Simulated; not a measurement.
Ligand exchange: GeH2(CH3)Br + H2 → GeH3(CH3) + HBr

Species: GeH2(CH3)Br, singlet; H2 (hydrogen), singlet; GeH3(CH3) (methyl germane), singlet; HBr (hydrogen bromide), singlet. The partners trade Br for H: Ge–Br and H–H bonds give way to Ge–H and H–Br.

Shapes, held fixed at every level: PBE0-D4/def2-TZVP. Programs: an electronic-structure code. The zero-point and thermal change to 298 K, harmonic and unscaled (PBE0-D4/def2-TZVP), is +2.7 kJ/mol.

**Question.** Estimate ΔH(298 K) of this reaction.

**Answer.** The highest level, CCSD(T)/def2-TZVPP, gives ΔH(298 K) = +68.7 kJ/mol; the levels span +54.2 to +75.3. The column of differences is taken from that level and isn't an error. No measured value is set beside it here. Relativity is left out for Br, Ge. Outer-core shells of Br, Ge are correlated, in sets that cover them unevenly. Core time is wall time times threads, on shared x86 and Arm servers, and rough.

```
                level                    kind  ΔH(298 K) (kJ/mol)  less CCSD(T)/def2-TZVPP core time (sum over the molecules)
     SPW92/def2-TZVPP                     LDA               +62.0                     -6.7                                7 s
 r2SCAN-D4/def2-TZVPP                meta-GGA               +75.3                     +6.6                               26 s
r2SCAN0-D4/def2-TZVPP           global hybrid               +74.9                     +6.2                               26 s
   wB97M-V/def2-TZVPP  range-separated hybrid               +72.2                     +3.5                               53 s
   wB97X-V/def2-TZVPP  range-separated hybrid               +71.1                     +2.4                               40 s
     CCSD(T)/def2-SVP   coupled cluster or CI               +54.2                    -14.5                               24 s
      CCSD/def2-TZVPP   coupled cluster or CI               +66.0                     -2.7                                  –
   CCSD(T)/def2-TZVPP   coupled cluster or CI               +68.7                      0.0                            6.4 min
```

Cost: 32 timed runs behind this (inputs of 2 to 8 atoms) took 0.05 to 85 s of wall time each (median 1.4 s), on 2 to 4 threads of AMD EPYC 7R13 or Arm Neoverse V2 (where recorded). For example: CCSD(T)/def2-SVP single point (4 runs), 0.1 to 4.4 s each; r2SCAN0-D4/def2-TZVPP single point (4 runs), 0.15 to 4.3 s each; wB97M-V/def2-TZVPP single point (4 runs), 0.15 to 8.5 s each; PBE0-D4/def2-TZVP vibrational analysis (4 runs), 0.15 to 85 s each. The times give a sense of scale, and aren't a controlled comparison. Some hosts were shared with other jobs. The program was a development build.
